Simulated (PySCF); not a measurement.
Zero-point energy (kcal/mol) of eight silicon and germanium compounds: PBE-D3(BJ) beside PBE0-D3(BJ), computed with PySCF for isolated molecules in the bases named; differences from unrounded values. The eight are the first of their class met in an unordered collection, after screening for sound electronic states; none was chosen by its value. Each level has its own optimised geometry.

```csv
molecule,basis,PBE0-D3(BJ),PBE-D3(BJ),difference
"CH6GeO2Si, SMILES [CH3][GeH]1[O][SiH2][O]1",def2-SVP,44.42,42.71,-1.71
"CH5FOSi2, SMILES F[Si@H]1CO[SiH2]1",def2-SVP,38.13,36.67,-1.45
"CH7ClOSi2, SMILES [SiH3]CO[SiH2]Cl",def2-SVP,48.03,46.36,-1.67
"C3H10OSi2, SMILES [SiH3][C@@H]1OC[Si@@H]1C",def2-SVP,74.55,71.96,-2.60
"C4H10OSi, SMILES C[SiH2]C1COC1",def2-SVP,82.47,79.59,-2.88
"C2H3ClN2Si, SMILES Cl[SiH]1N=CC=N1",def2-SVP,33.65,32.23,-1.42
"Si(F)2(H)(NHMe) (CH₅F₂NSi), SMILES CN[SiH](F)F",def2-SVP,43.88,42.38,-1.50
"C5H12Si, SMILES C[C@@H]1[Si@H](CC1)C",def2-SVP,97.89,94.79,-3.10
```

PBE-D3(BJ) lies below PBE0-D3(BJ) in 8 and above it in 0 of the eight; the mean signed difference is -2.04 and the largest -3.10 kcal/mol.
